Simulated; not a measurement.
The numbers below are computed, except where a source is named.
Species: Ds. Configuration: [Hg] 5f14 6p5 6d9 7s1 7p1 (a chosen configuration; the ground configuration is not known). Code: a radial shooting solver on a logarithmic mesh with Libxc functionals. Model: scalar-relativistic Kohn-Sham, PBEsol, spin-polarised, spherical densities, point nucleus; open shells are filled with parallel spins first (spin-orbit coupling, left out, can overturn this in heavy ions).

Local quantities along the radius. ELF = 1/(1 + alpha^2) is the electron localisation function; alpha = (tau - tau_W)/tau_unif compares the Pauli kinetic energy density with that of the uniform gas (summed over spins). tau is taken from the large components.

```
   r/bohr * ELF (the largest magnitude, 1, reaches the edge; | marks zero)
0.0005377 |                                                      *
0.0006361 |                                                      *
0.0007464 |                                                      *
 0.000883 |                                                      *
 0.001036 |                                                      *
 0.001226 |                                                      *
 0.001438 |                                                      *
 0.001702 |                                                      *
 0.001997 |                                                      *
 0.002362 |                                                      *
 0.002772 |                                                      *
 0.003279 |                                                      *
 0.003848 |                                                     *
 0.004552 |                                                     *
 0.005342 |                                                    *
 0.006319 |                                                 *
 0.007415 |                                             *
 0.008772 |                                    *
  0.01029 |                           *
  0.01218 |                   *
  0.01429 |                 *
   0.0169 |                    *
  0.01984 |                           *
  0.02347 |                                   *
  0.02754 |                                        *
  0.03257 |                                        *
  0.03823 |                                    *
  0.04522 |                           *
  0.05307 |                   *
  0.06277 |                   *
  0.07367 |                           *
  0.08714 |                                    *
   0.1023 |                                     *
    0.121 |                             *
    0.142 |                   *
   0.1679 |                    *
   0.1971 |                              *
   0.2331 |                                     *
   0.2736 |                                   *
   0.3236 |                       *
   0.3798 |               *
   0.4492 |                        *
   0.5272 |                                  *
   0.6236 |                                  *
   0.7318 |                            *
   0.8657 |                       *
    1.016 |                       *
    1.202 |                          *
     1.41 |                           *
    1.668 |                         *
    1.958 |                       *
    2.316 |                     *
    2.718 |                  *
    3.215 |              *
    3.773 |           *
    4.463 |         *
    5.237 |        *
    6.195 |      *
     7.27 |    *
      8.6 | *
    10.09 |*
    11.94 *
    14.01 *
```

On this mesh the ELF has minima near r = 0.014, 0.053, 0.14, 0.38, 0.87 bohr, which separate the shells, and maxima near 0.033 (0.75), 0.10 (0.69), 0.23 (0.70), 0.53 (0.64), 1.4 (0.51).

Self-consistent cycle (total energy in hartree, residual of the potential): 1: -44789.45145, 2e+01; 2: -44793.45013, 1e+01; 3: -44790.68404, 2e+00; 4: -44789.62377, 2e-01; 5: -44789.62283, 3e-02; 6: -44789.62973, 8e-03; 7: -44789.63047, 1e-03; 8: -44789.63048, 6e-04; 9: -44789.63050, 1e-04; 10: -44789.63050, 3e-05; 11: -44789.63050, 1e-05; 12: -44789.63050, 2e-07; 13: -44789.63050, 1e-07; 14: -44789.63050, 3e-09.

The run behind this took 0.47 s of wall time on one thread (processor not recorded).
